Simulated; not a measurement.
The tin ion Sn+, configuration [Kr] 4d10 5s2 5p1. All-electron calculation, scalar-relativistic Kohn-Sham, OLYP, spin-polarised, spherical densities, finite nucleus; open shells are filled with parallel spins first (spin-orbit coupling, left out, can overturn this in heavy ions); Fermi nuclear charge, rms radius 4.6519 fm. Program: a radial shooting solver on a logarithmic mesh with Libxc functionals.

Unscreened Slater integrals over Kohn-Sham orbitals (cm^-1). They are taken over the spin-up orbitals.

\begin{tabular}{lr}
integral & value \\ \hline
F0(5p,5p) & 68544 \\
F2(5p,5p) & 36601 \\
F0(5p,5s) & 75532 \\
G1(5p,5s) & 48682 \\
F0(5p,4d) & 86722 \\
F2(5p,4d) & 22213 \\
G1(5p,4d) & 7741.7 \\
G3(5p,4d) & 6691.2 \\
F0(5p,4p) & 88252 \\
F2(5p,4p) & 17499 \\
G0(5p,4p) & 3202.4 \\
G2(5p,4p) & 4050.8 \\
F0(5s,5s) & 85815 \\
F0(5s,4d) & 105380 \\
G2(5s,4d) & 14327 \\
F0(5s,4p) & 108070 \\
G1(5s,4p) & 6715.5 \\
F0(4d,4d) & 181940 \\
F2(4d,4d) & 91041 \\
F4(4d,4d) & 59839 \\
F0(4d,4p) & 199570 \\
F2(4d,4p) & 99855 \\
G1(4d,4p) & 126580 \\
G3(4d,4p) & 77806 \\
F0(4p,4p) & 223070 \\
F2(4p,4p) & 117000 \\
\end{tabular}

Derived for the open shells (J is the average intra-shell exchange parameter used in DFT+U). 5p: J = F2/5 = 7320 cm^-1.

Cost: the calculation behind this needed 0.29 s on one thread (processor not recorded).
